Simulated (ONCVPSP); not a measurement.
fermium, ONCV: configuration errors across variants

```
Element                 : fermium
Generator               : ONCVPSP 4.0.1
Type                    : optimised norm-conserving Vanderbilt (ONCV)
Functional              : LDA (Perdew-Zunger)
Relativity              : fully relativistic
Frozen core             : [Xe] 4f14 5d10
Valence charge          : 22
Reference configuration : 5f12 6s2 6p6 7s2
Partial waves           : 6s+7s: rc 2.15 bohr, ncon 4, nbas 7, qcut 6 1/bohr, 2 projectors; 6p: rc 2.60 bohr, ncon 5, nbas 8, qcut 5.4 1/bohr, 2 projectors, debl 3.5 Ha; d scattering state at 0.4 Ha: rc 2.30 bohr, ncon 4, nbas 9, qcut 4.6 1/bohr, 1 projector; 5f: rc 1.25 bohr, ncon 4, nbas 8, qcut 13.3 1/bohr, 2 projectors, debl 1.1 Ha
Local potential         : polynomial inside 1.10 bohr (lpopt 1, dvloc0 -1 Ha)
Core correction         : polynomial model core, fcfact 0.3
```

Open shells are filled in proportion to 2j + 1.

In the d channel the program set the typed energies aside and used 0.050 Ha (j = l + 1/2; the other j can differ).

All-electron excitation energies from the reference (eV): (1) 5f12 6s2 6p6 7s1 7.034; (2) 5f12 6s2 6p6 7s0 19.955; (3) 5f11 6s2 6p6 7s0 47.045; (4) 5f12 6s2 6p6 6d1 7s0 10.416.

1 further variants failed, have other tests or too few solved ones, and are left out.

A true bound ghost makes a file unfit for plane-wave use even where its test errors are small: the radial tests pick states by their node count and pass the ghost by.

Errors AE − PS in meV (a dash: test not solved or not reliable):

| change | (1) | (2) | (3) | (4) | bound ghosts | GHOST(+) flags above zero |
| --- | --- | --- | --- | --- | --- | --- |
| base | +0.5 | +1.2 | -3.6 | -6.5 | s | p3/2, p1/2 |
| f: rc 1.76 | +0.5 | +1.0 | +21 | -7.6 | s | p3/2, p1/2 |
| core correction Teter function, fcfact 5.75, rcfact 1.35 | +0.6 | +1.3 | -3.2 | -6.5 | s | p3/2, p1/2 |
| f: qcut 14.5 | +0.5 | +1.3 | -5.2 | -6.4 | s | p3/2, p1/2 |

Problem. Give the same row for: s: ncon 5, nbas 8.

Solution. +0.6, +1.1, +7.3, -3.2; bound ghosts: s; GHOST(+) flags above zero: p3/2, p1/2.

Run times: 5 timed runs behind this took 13 s of wall time each, on one thread (processor not recorded).
